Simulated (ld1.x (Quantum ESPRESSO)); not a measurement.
**Building the TM potential for Pt (Z = 78) (LDA (PZ), scalar-relativistic).**

Input for ld1.x (Quantum ESPRESSO) 7.5:

```
&input
   title='Pt', zed=78., rel=1, dft='PZ', iswitch=3,
   config='[Xe] 4f14 5d9 6s0.75 6p0.25',
   nld=3, rlderiv=1.85, eminld=-10.0, emaxld=5.0, deld=0.04
 /
 &inputp
   pseudotype=2, tm=.true., lloc=0,
   nlcc=.true., new_core_ps=.true., rcore=0.55,
   file_pseudopw='Pt.UPF', file_wfcaegen='ae.wfc', file_wfcncgen='nc.wfc', file_beta='beta', file_chi='chi'
 /
3
5P  2  1   6.00   0.00  1.70  1.70  0.0
5D  3  2   9.00   0.00  0.55  0.55  0.0
5S  1  0   2.00   0.00  1.60  1.60  0.0
 &test
   configts(1)='5s2 5p6 5d9 6s0.75 6p0.25'
 /
```

Command:

```bash
ld1.x < Pt.in > Pt.out
```

The program printed (shortened: banner, matrices, multipoles, cross overlaps and the repeated all-electron block are left out):

```
[... start of the log left out ...]
     Message from routine run_pseudo:
     Warning: convergence not achieved
     Computing logarithmic derivative in   1.84423
     Computing the partial wave expansion
       no projector for channel:   0
     R is outside the sphere for l=    1 j= 0.00
     R is outside the sphere for l=    2 j= 0.00

     ---------------------- Testing the pseudopotential ----------------------

     Pt
     scalar relativistic calculation

     atomic number is 78.00   valence charge is 18.00
     dft =PZ   lsd =0 sic =0 latt =0  beta=0.20 tr2=1.0E-14
     mesh =1277 r(mesh) =  98.81913 xmin = -7.00 dx = 0.01250

     n l     nl             e AE (Ry)        e PS (Ry)    De AE-PS (Ry)
     1 0     5S   1( 2.00)       -7.55196       -0.00000       -7.55196  !
     2 1     5P   1( 6.00)       -4.17748       -0.00002       -4.17746  !
     3 2     5D   1( 9.00)       -0.50744       -0.00003       -0.50740  !
     2 0     6S   1( 0.75)       -0.46883       -0.01266       -0.45618  !
     3 1     6P   1( 0.25)       -0.09582       -0.01895       -0.07687  !

     eps = 1.0E-01  iter =201

     Etot =  -36806.393987 Ry,  -18403.196994 Ha, -500776.501557 eV
     Etotps =  -239.079953 Ry,    -119.539977 Ha,   -3252.848475 eV

     Ekin =      41.985162 Ry,      20.992581 Ha,     571.237235 eV
     Encl =     -43.056951 Ry,     -21.528476 Ha,    -585.819666 eV
     Ehrt =       5.284616 Ry,       2.642308 Ha,      71.900868 eV
     Ecxc =    -243.292781 Ry,    -121.646390 Ha,   -3310.166913 eV
     (Ecc =    -233.913308 Ry,    -116.956654 Ha,   -3182.552683 eV)

     ---------------------- End of pseudopotential test ----------------------
```

The run took about 4.2 s on one core of a shared server CPU.
